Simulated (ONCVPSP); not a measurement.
# PW91 ONCV dataset for dysprosium (Dy), scalar-relativistic all-electron reference.

ONCVPSP 4.0.1 was run on this input:

```
# ATOM AND REFERENCE CONFIGURATION
# atsym  z   nc   nv     iexc    psfile
  Dy 66.00    9    4  -109134      upf
#
#   n    l    f
    1    0    2.00
    2    0    2.00
    2    1    6.00
    3    0    2.00
    3    1    6.00
    3    2   10.00
    4    0    2.00
    4    1    6.00
    4    2   10.00
    4    3   10.00
    5    0    2.00
    5    1    6.00
    6    0    1.50
#
# PSEUDOPOTENTIAL AND OPTIMIZATION
# lmax
    3
#
#   l,   rc,      ep,       ncon, nbas, qcut
    0    2.00    0.00    4    8    6.80
    1    2.10    0.00    4    8    7.50
    2    2.10    0.20    4    9    4.80
    3    1.45    0.00    4    8   12.80
#
# LOCAL POTENTIAL
# lloc, lpopt,  rc(5),   dvloc0
    4    5    1.25   -1.00
#
# VANDERBILT-KLEINMAN-BYLANDER PROJECTORs
# l, nproj, debl
    0    2    2.90
    1    1    1.40
    2    2    4.00
    3    1    2.90
#
# MODEL CORE CHARGE
# icmod, fcfact, rcfact
    0    0.00    0.00
#
# LOG DERIVATIVE ANALYSIS
# epsh1, epsh2, depsh
   -3.00    5.00    0.02
#
# OUTPUT GRID
# rlmax, drl
    6.00    0.01
#
# TEST CONFIGURATIONS
# ncnf
    4
# nvcnf
#   n    l    f
    4
    4    3   10.00
    5    0    2.00
    5    1    6.00
    6    0    2.00
#
    4
    4    3   10.00
    5    0    2.00
    5    1    6.00
    6    0    1.00
#
    4
    4    3   10.00
    5    0    2.00
    5    1    6.00
    6    0    0.00
#
    4
    4    3   10.00
    5    0    2.00
    5    1    5.00
    6    0    2.00
#
```

Command:

```bash
oncvpsp.x < Dy.dat > Dy.out
```

The program printed (shortened: citation, most of the input echo, consistency checks and plot data are left out):

```
[... start of the log left out ...]
   2   1       -1.047189       -1.047175     50.06

   3   2       -0.144151       -0.130382     99.27

   4   3       -0.229230       -0.227895    139.57

 Testing for highly-localized positive-energy ghosts
       l    <radius>/rc     E Basis Diag.   E Cutoff

       0        0.187023        1.189051     65.93  WARNING - GHOST(+)

Test configuration 0

   n   l     f        eae           eps        diff
   1   0  2.0000-1972.37222049
   2   0  2.0000 -328.54127788
   2   1  6.0000 -291.51601103
   3   0  2.0000  -73.21541724
   3   1  6.0000  -61.85126286
   3   2 10.0000  -47.24226840
   4   0  2.0000  -14.56979729
   4   1  6.0000  -10.82923610
   4   2 10.0000   -5.73723750
   4   3 10.0000   -0.22923182   -0.22923032    1.50D-06
   5   0  2.0000   -1.91382424   -1.91382424    0.00D+00
   5   1  6.0000   -1.04718704   -1.04718881   -1.77D-06
   6   0  1.5000   -0.22968169   -0.22967984    1.85D-06

    Total energies and differences
      AE_ref= -1.21585347D+04  AE_tst= -1.21585347D+04  dif=  0.00D+00
      PS_ref= -1.41208729D+02  PS_tst= -1.41208729D+02  dif= -4.60D-10
      PSP excitation error=  4.60D-10

Test configuration 1

sratom123: lschfb convergence ERROR n,l,iter=   4   3   4
```

The run stopped because the all-electron bound-state solver failed for one shell.

The run took about 2.3 s on one core of a shared server CPU.
